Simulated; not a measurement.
Reactions of C4H3N, SMILES `C#CCC#N`.

Gas-phase electronic energies from the program, PBE0-D4/def2-TZVP geometries. CCSD(T)/CBS is the MP2 limit (def2-TZVPP, def2-QZVPP) plus CCSD(T) − MP2 in def2-TZVPP, frozen cores. This one scheme is used for every species, atoms too. No spin–orbit coupling; open shells (•) take unrestricted orbitals. Spin–orbit coupling would lower the free atoms: a little for C. Bonds to Ge, Se are less sure, by a few kJ/mol each and by 10 to 20 or more in all where they break to atoms, as the def2 sets lack core-valence functions. Scalar relativity is left out up to krypton. One conformer a species, not always the lowest.

| reaction | HF/CBS(def2) (kcal/mol) | CCSD/CBS(def2) (kcal/mol) | CCSD(T)/CBS(def2) (kcal/mol) |
| --- | --- | --- | --- |
| `C#CCC#N` → `C#CC#N` + `[CH2]` (triplet) | 73.5 | 103.2 | 104.6 |
| `C#CCC#N` → `C#CN=C=C` | 35.8 | 34.6 | 33.2 |
| `C#CCC#N` + H₂Se → `N#CC[SeH]` + acetylene | 6.8 | 5.3 | 4.9 |
| `C#CCC#N` → 4 C• + 3 H• + N• | 625.4 | 872.3 | 892.3 |
| `C#CCC#N` + `COC(=O)O` → `C#CCOC(=O)OC` + `C#N` | 16.3 | 15.7 | 15.1 |
| `C#CCC#N` + GeH₄ → `N#[C][GeH3]` + `C#CC` | -13.5 | -13.4 | -13.4 |
| `C#CCC#N` + dimethyl carbonate → `C#CCOC(=O)OC` + acetonitrile | -2.9 | -3.3 | -3.5 |
| `C#CCC#N` + `OCF` → `C#CCOCF` + `C#N` | 14.1 | 13.7 | 13.3 |
| `C#CCC#N` + ethanol → `CCOCC#N` + acetylene | 11.7 | 11.9 | 11.4 |
| `C#CCC#N` + `OC(F)[SiH3]` → `N#CC(O)(F)[SiH3]` + `C#CC` | 1.2 | 0.1 | -0.5 |

Largest T1 diagnostic: 0.015, for `C#CN=C=C`.

Wall-clock times of runs on species here (3 to 14 atoms): PBE0-D4/def2-TZVPP single point (21 runs), 0.3 to 9 s each on 2 to 4 threads, plus one NVIDIA H100 GPU for 2 of the runs; PBE0-D4/def2-TZVP vibrational analysis (18 runs), 1.9 s to 3.1 min each on 2 to 4 threads. They ran on various AMD EPYC, Arm Neoverse and Intel Xeon processors (where recorded). Some hosts and some GPUs were shared, and the program was a development build.
